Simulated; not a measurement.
Basis sets compared for the cluster Hg₂Cl₄⁺. The state is a doublet with charge 1. Geometry PBE0-D4/def2-SVP. The program on 4 threads of Arm Neoverse V1 on a shared host; times are rough, and most runs start from earlier orbitals.

Cartesian coordinates in Å:
```
Hg 0.954 -0.861 -1.473
Hg -0.955 0.860 1.473
Cl -1.166 0.459 3.732
Cl 1.172 -0.455 -3.731
Cl -0.854 1.414 -0.777
Cl 0.849 -1.417 0.776
```

In the def2 sets Hg takes a core potential; there is no spin–orbit coupling. At PBE-D4/def2-SVP, PBE-D4/def2-TZVP the gap within one spin of the charge 1 doublet nearly closes, so an electron or hole may be smeared out by delocalisation error. Another isomer (doublet) lies 0.39 eV lower at PBE0-D4/def2-TZVP; other spin states weren't run for this one.

| level | functions | energy (Eh) | HOMO (eV) | LUMO (eV) | wall time |
| --- | --- | --- | --- | --- | --- |
| PBE-D4/def2-SVP | 136 | -2146.2858 | -12.20 | -12.17 | 11 s |
| PBE0-D4/def2-SVP | 136 | -2146.3342 | -13.01 | -12.19 | 9.5 s |

**Question.** Estimate the rows for PBE-D4/def2-TZVP (with forces), PBE0-D4/def2-TZVP.

**Answer.** 
```csv
level,functions,energy (Eh),HOMO (eV),LUMO (eV),wall time
PBE-D4/def2-TZVP (with forces),234,-2146.9472,-12.20,-12.17,21 s
PBE0-D4/def2-TZVP,234,-2146.9899,-12.99,-12.15,27 s
```
